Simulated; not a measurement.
## Telling isomers of C2H7BOSi apart by their spectra

These gas-phase data were calculated for one isomer of C2H7BOSi at PBE-D3(BJ)/def2-SVP (harmonic, unscaled wavenumbers; equilibrium rotational constants with average atomic masses):

| Item | Value |
| --- | --- |
| rotational constants | 12.32, 1.918, 1.694 GHz |
| all wavenumbers above 1500 cm⁻¹ | 3090, 3058, 2580, 2492, 2228, 2196, 2183, 1589 |

Candidates:

(1) `B1OCC[SiH2]1`, a singlet
(2) `B/C=C/O[SiH3]`, a singlet
(3) `B1CC[SiH2]O1`, a singlet

Q: Which candidate do the data belong to?

A: Candidate (2). 2 modes lie between 2350 and 2900 cm⁻¹, one for each B–H bond, while (1) has 1, (3) has 1.

The same quantities for all candidates:

|  | rotational constants (GHz) | wavenumbers above 1500 cm⁻¹ | E above the lowest, PBE-D3(BJ)/def2-SVP (kcal/mol) |
| --- | --- | --- | --- |
| (1) | 6.162, 4.052, 2.64 | 3068, 3038, 2996, 2983, 2563, 2160, 2134 | 36.8 |
| (2) | 12.32, 1.918, 1.694 | 3090, 3058, 2580, 2492, 2228, 2196, 2183, 1589 | 61.6 |
| (3) | 5.925, 4.62, 2.79 | 3056, 3020, 2998, 2958, 2539, 2182, 2170 | 0.0 |

Each candidate is one conformer. Programs: an electronic-structure code.

Time and hardware: 6 timed runs behind this (inputs of 12 atoms) took 18 s to 1.8 min of wall time each (median 62 s), on 2 threads of Intel Xeon at 2.7 GHz. Launch command: `dft run input.yaml --threads 2 --pin off --max-ram 4350MiB --events-out events.jsonl --progress --plain --runs-dir runs`. The hosts were shared, so the times are rough. The program was a development build.
